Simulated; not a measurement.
**Nudged elastic band run: CH₇NSn**

Input:

```yaml
crystal:
  periodic: [false, false, false]
  atoms:
    - { symbol: "N", position_ang: [-0.711543, 0.233463, -1.415529] }
    - { symbol: C, position_ang: [-0.341354, 0.741812, -0.105338] }
    - { symbol: Sn, position_ang: [0.89821, -0.718604, 0.92711] }
    - { symbol: H, position_ang: [-1.33607, -0.549854, -1.345723] }
    - { symbol: H, position_ang: [-1.181628, 0.933483, -1.962713] }
    - { symbol: H, position_ang: [0.275233, 1.633353, -0.23235] }
    - { symbol: H, position_ang: [-1.18774, 1.034488, 0.528095] }
    - { symbol: H, position_ang: [0.132173, -2.251761, 0.849485] }
    - { symbol: H, position_ang: [1.100456, -0.28588, 2.575614] }
    - { symbol: H, position_ang: [2.435163, -0.8216, 0.18445] }
basis:
  gaussian: { orbitals: def2-SVP }
hamiltonian:
  xc: hf
neb:
  order_check: false
  images: 5
  f_tol: 0.03
  max_iterations: 60
  initial_path: idpp
  max_displacement: 0.5
  optimiser: fire
  final_atoms:
    - { symbol: "N", position_ang: [-0.9544029, 0.48157926, -1.36649029] }
    - { symbol: C, position_ang: [-0.49758326, 0.77742619, -0.01924641] }
    - { symbol: Sn, position_ang: [0.86358328, -0.68548813, 0.88525371] }
    - { symbol: H, position_ang: [-1.46090422, -0.38373042, -1.41241484] }
    - { symbol: H, position_ang: [-0.19353327, 0.41985081, -2.01817206] }
    - { symbol: H, position_ang: [-0.00282863, 1.74945635, -0.01706988] }
    - { symbol: H, position_ang: [-1.36415347, 0.88526991, 0.63432001] }
    - { symbol: H, position_ang: [0.07756432, -2.20933019, 0.97692677] }
    - { symbol: H, position_ang: [1.36874934, -0.22233653, 2.4570227] }
    - { symbol: H, position_ang: [2.24640881, -0.86379725, -0.1170287] }
```

Run as:

```bash
$ dft run input.yaml --threads 1 --pin off --max-ram 2048MiB --backend cpu --events-out ev --progress --plain --runs-dir out
```

Output, in part (warnings, iteration lines, the closing report on the highest movable image, with atoms numbered from 0):

```
NEB end point (image 0): max|allowed force component| = 8.839e-3 eV/Å (the criterion of neb.relax_end_points is 1.000e-2)
NEB end point (image 6): max|allowed force component| = 7.823e-3 eV/Å (the criterion of neb.relax_end_points is 1.000e-2)
NEB iter   1: max|band force component| = 1.104e0 eV/Å  barrier→ = 0.2852 eV  barrier← = 0.2270 eV  Δτ_max = 0.0167 Å  (224 SCF iters)
NEB iter   2: max|band force component| = 5.041e-1 eV/Å  barrier→ = 0.2666 eV  barrier← = 0.2084 eV  CI = image 3  Δτ_max = 0.0202 Å  (144 SCF iters)
NEB iter   3: max|band force component| = 4.448e-1 eV/Å  barrier→ = 0.2512 eV  barrier← = 0.1930 eV  CI = image 3  Δτ_max = 0.0228 Å  (158 SCF iters)
NEB iter   4: max|band force component| = 4.766e-1 eV/Å  barrier→ = 0.2473 eV  barrier← = 0.1892 eV  CI = image 3  Δτ_max = 0.0022 Å  (155 SCF iters)
NEB iter   5: max|band force component| = 3.575e-1 eV/Å  barrier→ = 0.2453 eV  barrier← = 0.1872 eV  CI = image 3  Δτ_max = 0.0038 Å  (123 SCF iters)
NEB iter   6: max|band force component| = 2.793e-1 eV/Å  barrier→ = 0.2436 eV  barrier← = 0.1855 eV  CI = image 3  Δτ_max = 0.0043 Å  (124 SCF iters)
NEB iter   7: max|band force component| = 4.208e-1 eV/Å  barrier→ = 0.2432 eV  barrier← = 0.1851 eV  CI = image 3  Δτ_max = 0.0044 Å  (125 SCF iters)
NEB iter   8: max|band force component| = 4.404e-1 eV/Å  barrier→ = 0.2428 eV  barrier← = 0.1846 eV  CI = image 3  Δτ_max = 0.0049 Å  (125 SCF iters)
NEB iter   9: max|band force component| = 2.311e-1 eV/Å  barrier→ = 0.2417 eV  barrier← = 0.1836 eV  CI = image 3  Δτ_max = 0.0059 Å  (124 SCF iters)
NEB iter  10: max|band force component| = 2.112e-1 eV/Å  barrier→ = 0.2415 eV  barrier← = 0.1834 eV  CI = image 3  Δτ_max = 0.0070 Å  (124 SCF iters)
NEB iter  11: max|band force component| = 3.836e-1 eV/Å  barrier→ = 0.2421 eV  barrier← = 0.1840 eV  CI = image 3  Δτ_max = 0.0081 Å  (122 SCF iters)
NEB iter  12: max|band force component| = 3.365e-1 eV/Å  barrier→ = 0.2417 eV  barrier← = 0.1835 eV  CI = image 3  Δτ_max = 0.0100 Å  (122 SCF iters)
NEB iter  13: max|band force component| = 2.222e-1 eV/Å  barrier→ = 0.2408 eV  barrier← = 0.1826 eV  CI = image 3  Δτ_max = 0.0122 Å  (124 SCF iters)
NEB iter  14: max|band force component| = 2.224e-1 eV/Å  barrier→ = 0.2404 eV  barrier← = 0.1823 eV  CI = image 3  Δτ_max = 0.0137 Å  (129 SCF iters)
NEB iter  15: max|band force component| = 1.749e-1 eV/Å  barrier→ = 0.2397 eV  barrier← = 0.1816 eV  CI = image 3  Δτ_max = 0.0018 Å  (130 SCF iters)
NEB iter  16: max|band force component| = 6.771e-2 eV/Å  barrier→ = 0.2394 eV  barrier← = 0.1812 eV  CI = image 3  Δτ_max = 0.0021 Å  (123 SCF iters)
NEB iter  17: max|band force component| = 1.408e-1 eV/Å  barrier→ = 0.2393 eV  barrier← = 0.1812 eV  CI = image 3  Δτ_max = 0.0017 Å  (124 SCF iters)
NEB iter  18: max|band force component| = 6.639e-2 eV/Å  barrier→ = 0.2391 eV  barrier← = 0.1809 eV  CI = image 3  Δτ_max = 0.0007 Å  (115 SCF iters)
NEB iter  19: max|band force component| = 6.387e-2 eV/Å  barrier→ = 0.2390 eV  barrier← = 0.1809 eV  CI = image 3  Δτ_max = 0.0014 Å  (102 SCF iters)
NEB iter  20: max|band force component| = 5.872e-2 eV/Å  barrier→ = 0.2389 eV  barrier← = 0.1808 eV  CI = image 3  Δτ_max = 0.0019 Å  (107 SCF iters)
NEB iter  21: max|band force component| = 5.084e-2 eV/Å  barrier→ = 0.2388 eV  barrier← = 0.1806 eV  CI = image 3  Δτ_max = 0.0024 Å  (109 SCF iters)
NEB iter  22: max|band force component| = 4.970e-2 eV/Å  barrier→ = 0.2386 eV  barrier← = 0.1805 eV  CI = image 3  Δτ_max = 0.0027 Å  (114 SCF iters)
NEB iter  23: max|band force component| = 3.773e-2 eV/Å  barrier→ = 0.2384 eV  barrier← = 0.1803 eV  CI = image 3  Δτ_max = 0.0031 Å  (117 SCF iters)
NEB iter  24: max|band force component| = 3.365e-2 eV/Å  barrier→ = 0.2383 eV  barrier← = 0.1801 eV  CI = image 3  Δτ_max = 0.0039 Å  (117 SCF iters)
NEB iter  25: max|band force component| = 3.018e-2 eV/Å  barrier→ = 0.2381 eV  barrier← = 0.1799 eV  CI = image 3  Δτ_max = 0.0049 Å  (119 SCF iters)
NEB iter  26: max|band force component| = 2.784e-2 eV/Å  barrier→ = 0.2379 eV  barrier← = 0.1797 eV  CI = image 3  Δτ_max = 0.0406 Å  (120 SCF iters)
NEB iter  27: max|band force component| = 1.028e-1 eV/Å  barrier→ = 0.2370 eV  barrier← = 0.1788 eV  CI = image 3  Δτ_max = 0.0203 Å  (31 SCF iters)
NEB iter  28: max|band force component| = 6.159e-2 eV/Å  barrier→ = 0.2363 eV  barrier← = 0.1781 eV  CI = image 3  Δτ_max = 0.0406 Å  (136 SCF iters)
NEB iter  29: max|band force component| = 6.740e-2 eV/Å  barrier→ = 0.2354 eV  barrier← = 0.1773 eV  CI = image 3  Δτ_max = 0.0203 Å  (155 SCF iters)
NEB iter  30: max|band force component| = 6.019e-2 eV/Å  barrier→ = 0.2350 eV  barrier← = 0.1769 eV  CI = image 3  Δτ_max = 0.0203 Å  (136 SCF iters)
NEB iter  31: max|band force component| = 5.242e-2 eV/Å  barrier→ = 0.2348 eV  barrier← = 0.1766 eV  CI = image 3  Δτ_max = 0.0406 Å  (136 SCF iters)
NEB iter  32: max|band force component| = 3.413e-2 eV/Å  barrier→ = 0.2346 eV  barrier← = 0.1764 eV  CI = image 3  Δτ_max = 0.0154 Å  (135 SCF iters)
NEB iter  33: max|band force component| = 2.210e-2 eV/Å  barrier→ = 0.2345 eV  barrier← = 0.1763 eV  CI = image 3  Δτ_max = 0.0000 Å  (283 SCF iters)
Total energy: -8424.85437999 eV, -309.6076878931 hartree
Atom 0 at    -0.923821     0.312663    -1.297528 Å, force     0.001963    -0.002121     0.013909 eV/Å
Atom 1 at    -0.450880     0.745716    -0.013979 Å, force    -0.003588     0.008897     0.005667 eV/Å
Atom 2 at     0.903049    -0.703036     0.902710 Å, force    -0.002256     0.001804    -0.000697 eV/Å
Atom 3 at    -1.301369    -0.597493    -1.432797 Å, force    -0.001431     0.000216    -0.008304 eV/Å
Atom 4 at    -0.798738     0.878372    -2.105407 Å, force    -0.001567    -0.003873    -0.001345 eV/Å
Atom 5 at     0.120840     1.666486    -0.137732 Å, force     0.001546    -0.001434    -0.001668 eV/Å
Atom 6 at    -1.259343     0.985989     0.686020 Å, force     0.000575     0.000895    -0.004141 eV/Å
Atom 7 at     0.168035    -2.253933     0.846646 Å, force     0.005054    -0.000649    -0.004779 eV/Å
Atom 8 at     1.256155    -0.320549     2.538859 Å, force    -0.000544     0.001254    -0.000562 eV/Å
Atom 9 at     2.368971    -0.765315     0.016308 Å, force     0.000248    -0.004988     0.001920 eV/Å
Dipole moment:    -0.090619     0.133465    -0.158615 e Å
```

The run converged. The band force fell under the threshold earlier too, but the program's further tests of the path sent the band on. Another band between the same ends (5 images) ends at a top of the same energy, where a vibrational analysis finds 1 clearly imaginary mode.

Final band (atoms are numbered from 1 in the order of the input):

| image | path coordinate (Å) | energy (kcal/mol) | height of N1 over the plane of its neighbours (Å) |
| --- | --- | --- | --- |
| 0 | 0.00 | 0.0 | 0.36 |
| 1 | 0.25 | 0.2 | 0.35 |
| 2 | 0.50 | 2.2 | 0.23 |
| 3 | 0.75 | 5.4 | -0.04 |
| 4 | 1.11 | 2.5 | -0.32 |
| 5 | 1.46 | 1.6 | -0.35 |
| 6 | 1.82 | 1.3 | -0.35 |

The run took 5.3 min on 1 thread of Arm Neoverse V1, on a shared host, peak memory 0.17 GiB.
